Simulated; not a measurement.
Results at the PBE0-D4/def2-TZVP geometry: size of the dipole moment (PBE/def2-TZVPP) 1.43 D; LUMO energy (PBE/def2-TZVPP) -1.88 eV; LUMO energy (ωB97M-V/def2-TZVPP) 1.45 eV.

Each molecule was computed in one conformer, which needn't be the lowest.

(1) Which molecule gave them?
A. `CBN[SiH2]C`
B. `N[SiH]([SiH3])S`
C. `B[Se]C(N)O`
D. `N=C(Br)CO`

Results:

(1) D. The others give `N[SiH]([SiH3])S`: 1.07, -1.11, 1.40; `B[Se]C(N)O`: 1.74, -2.31, 0.46; `CBN[SiH2]C`: 1.08, -0.70, 2.07.

Wall-clock times of runs on species here: PBE0-D4/def2-TZVP vibrational analysis (3 runs), 2 to 3.6 min each. They ran on 4 threads of various Arm Neoverse and Intel Xeon processors. Shared hosts; development build.
